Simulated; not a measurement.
Mg II, configuration [He] 2s1 2p6 3s2 (not the ground configuration). Method: Dirac Kohn-Sham, BLYP, spin-unpolarised, spherical densities, finite nucleus; Fermi nuclear charge, rms radius 3.057 fm; computed with a radial shooting solver on a logarithmic mesh with Libxc functionals.

Normalised radial functions P(r) = r R(r) (large component), r in bohr:

r,2s1/2,2p3/2
0.005305,0.1054,0.0015
0.007604,0.1466,0.0031
0.01099,0.2029,0.0063
0.01575,0.2738,0.0126
0.02257,0.3595,0.0249
0.03235,0.4534,0.0483
0.04637,0.5376,0.0913
0.06646,0.5768,0.1673
0.09603,0.5134,0.2963
0.1376,0.2871,0.4867
0.1973,-0.1305,0.7354
0.2828,-0.6693,0.9957
0.4053,-1.1258,1.1690
0.5856,-1.2484,1.1383
0.8394,-0.9622,0.8767
1.203,-0.4980,0.5020
1.724,-0.1568,0.1946
2.472,-0.0255,0.0443
3.571,-0.0015,0.0045
5.119,0.0000,0.0002
7.337,0.0000,0.0000

2s1/2: eigenvalue -103.47 eV, 1 radial node at r = 0.179 bohr, <r> = 0.678 bohr, 90 % of the charge inside 1.07 bohr. 2p3/2: eigenvalue -70.522 eV, 0 radial nodes, <r> = 0.653 bohr, 90 % of the charge inside 1.10 bohr.

Run time: the calculation behind this needed 0.05 s of wall time on one thread (processor not recorded).
